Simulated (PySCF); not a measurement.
Screening by computed properties: pick the candidate that meets the target.

Each SMILES stands for a single optimised conformer of the isolated species, non-relativistic unless stated; the electronic structure was computed with PySCF and density fitting.

The conformers computed, where there is a choice (atom-mapped SMILES and torsion angles):
- `[CH2:1]=[CH:2][P:3]([CH3:4])[CH2:5][CH2:6][O:7][CH3:8]`: C1–C2–P3–C4 164°, C2–P3–C5–C6 -165°, P3–C5–C6–O7 -38°, C5–C6–O7–C8 172°

The conformers of `CCC[SiH]1CCCCC1` aren't listed.

(1) Wanted: HOMO energy between -6.6 eV and -6.2 eV (PBE0/pcSseg-1) and HOMO–LUMO gap below 6.4 eV (PBE0/pcSseg-1), at GFN2-xTB geometries. Which candidate meets both?
A. `C#CC#CCC#CCC#C`
B. `P(CCOC)(C=C)C`
C. `C#Cc1c(F)c(F)cn1C`
D. `CC1(C)S[SiH2]C=CC1=O`
E. `CCC[SiH]1CCCCC1`
F. `C#Cc1ccc2cccccc1-2`

(2) Wanted: dipole moment between 2.6 D and 3.7 D (PBE0/pcSseg-1) and smallest rotational constant above 0.8 GHz (GFN2-xTB), at GFN2-xTB geometries. Which candidate meets both?
A. `c1(F)cn(C)c(C#C)c1F`
B. `O(C)CCP(C)C=C`
C. `CC1(C)S[SiH2]C=CC1=O`
D. `C(C#CCC#C)C#CC#C`
E. `C[P@]1(=O)C[C@@H](C)[C@H]1C`

## Answers

(1) C. Computed values:
```csv
species,HOMO energy,HOMO–LUMO gap
CCC[SiH]1CCCCC1,-7.55 eV,8.72 eV
C#CC#CCC#CCC#C,-7.32 eV,6.64 eV
CC1(C)S[SiH2]C=CC1=O,-6.95 eV,5.08 eV
C#Cc1c(F)c(F)cn1C,-6.35 eV,5.81 eV
P(CCOC)(C=C)C,-6.06 eV,6.11 eV
C#Cc1ccc2cccccc1-2,-5.72 eV,3.41 eV
```

(2) C. Computed values:
```csv
species,dipole moment,smallest rotational constant
C(C#CCC#C)C#CC#C,0.54 D,0.372 GHz
O(C)CCP(C)C=C,1.82 D,0.820 GHz
CC1(C)S[SiH2]C=CC1=O,3.28 D,0.911 GHz
C[P@]1(=O)C[C@@H](C)[C@H]1C,4.06 D,1.163 GHz
c1(F)cn(C)c(C#C)c1F,4.42 D,0.748 GHz
```

Run times: 7 timed runs behind this (PBE0/pcSseg-1 NMR shielding; inputs of 15 to 27 atoms) took 29 s to 2.4 min of wall time each (median 61 s), on one thread of various Intel Xeon processors (where recorded). Some hosts were shared with other jobs.
